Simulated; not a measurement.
The numbers below are computed, except where a source is named.
All-electron atom: Mt in [Rn] 5f14 6d7 7s2 (a chosen configuration; the ground configuration is not known). Level of theory: scalar-relativistic Kohn-Sham, PBE, spin-unpolarised, spherical densities, finite nucleus; Fermi nuclear charge, rms radius 6.02 fm (estimated from 0.836 A^(1/3) + 0.57 fm) (a radial shooting solver on a logarithmic mesh with Libxc functionals).

Normalised radial functions P(r) = r R(r), r in bohr:

| r | 5p | 6p | 5f |
|---|---|---|---|
| 0.001888 | 0.0316 | 0.0135 | 0.0000 |
| 0.002198 | 0.0396 | 0.0169 | 0.0000 |
| 0.002579 | 0.0501 | 0.0214 | 0.0000 |
| 0.003003 | 0.0626 | 0.0268 | 0.0000 |
| 0.003524 | 0.0789 | 0.0337 | 0.0000 |
| 0.004135 | 0.0989 | 0.0423 | 0.0000 |
| 0.004814 | 0.1222 | 0.0523 | 0.0000 |
| 0.005649 | 0.1516 | 0.0648 | 0.0001 |
| 0.006577 | 0.1847 | 0.0790 | 0.0001 |
| 0.007718 | 0.2254 | 0.0964 | 0.0002 |
| 0.008985 | 0.2694 | 0.1152 | 0.0003 |
| 0.01054 | 0.3205 | 0.1370 | 0.0006 |
| 0.01227 | 0.3717 | 0.1589 | 0.0010 |
| 0.0144 | 0.4251 | 0.1816 | 0.0017 |
| 0.01677 | 0.4704 | 0.2009 | 0.0029 |
| 0.01968 | 0.5049 | 0.2155 | 0.0050 |
| 0.02291 | 0.5161 | 0.2200 | 0.0083 |
| 0.02688 | 0.4938 | 0.2101 | 0.0139 |
| 0.03155 | 0.4248 | 0.1802 | 0.0230 |
| 0.03673 | 0.3078 | 0.1296 | 0.0366 |
| 0.0431 | 0.1284 | 0.0524 | 0.0583 |
| 0.05018 | -0.0861 | -0.0396 | 0.0890 |
| 0.05888 | -0.3320 | -0.1445 | 0.1352 |
| 0.06855 | -0.5432 | -0.2337 | 0.1954 |
| 0.08044 | -0.6828 | -0.2910 | 0.2779 |
| 0.09365 | -0.6805 | -0.2861 | 0.3734 |
| 0.1099 | -0.4955 | -0.2018 | 0.4857 |
| 0.1279 | -0.1521 | -0.0503 | 0.5907 |
| 0.1501 | 0.3139 | 0.1504 | 0.6775 |
| 0.1762 | 0.7475 | 0.3291 | 0.7107 |
| 0.2051 | 0.9728 | 0.4076 | 0.6637 |
| 0.2407 | 0.8832 | 0.3384 | 0.5087 |
| 0.2802 | 0.4612 | 0.1248 | 0.2564 |
| 0.3288 | -0.2307 | -0.1900 | -0.0985 |
| 0.3828 | -0.9240 | -0.4607 | -0.4754 |
| 0.4492 | -1.4594 | -0.5856 | -0.8470 |
| 0.523 | -1.6445 | -0.4785 | -1.1119 |
| 0.6137 | -1.4963 | -0.1437 | -1.2510 |
| 0.7145 | -1.1474 | 0.2870 | -1.2413 |
| 0.8384 | -0.7297 | 0.7150 | -1.1083 |
| 0.9761 | -0.4028 | 0.9856 | -0.9100 |
| 1.145 | -0.1799 | 1.0733 | -0.6765 |
| 1.344 | -0.0658 | 0.9776 | -0.4597 |
| 1.565 | -0.0206 | 0.7802 | -0.2925 |
| 1.836 | -0.0048 | 0.5394 | -0.1657 |
| 2.138 | -0.0009 | 0.3363 | -0.0879 |
| 2.509 | -0.0001 | 0.1792 | -0.0405 |
| 2.921 | 0.0000 | 0.0861 | -0.0173 |
| 3.427 | 0.0000 | 0.0340 | -0.0061 |
| 3.99 | 0.0000 | 0.0119 | -0.0020 |
| 4.682 | 0.0000 | 0.0032 | -0.0005 |
| 5.451 | 0.0000 | 0.0007 | -0.0001 |
| 6.397 | 0.0000 | 0.0001 | 0.0000 |
| 7.447 | 0.0000 | 0.0000 | 0.0000 |
| 8.739 | 0.0000 | 0.0000 | 0.0000 |

5p: eigenvalue -428.92 eV, 3 radial nodes at r = 0.0473, 0.135, 0.313 bohr, <r> = 0.551 bohr, 90 % of the charge inside 0.780 bohr. 6p: eigenvalue -50.614 eV, 4 radial nodes at r = 0.0471, 0.133, 0.299, 0.647 bohr, <r> = 1.26 bohr, 90 % of the charge inside 1.80 bohr. 5f: eigenvalue -50.011 eV, 1 radial node at r = 0.315 bohr, <r> = 0.775 bohr, 90 % of the charge inside 1.18 bohr.

Time and hardware: the calculation behind this needed 0.27 s on one thread (processor not recorded).
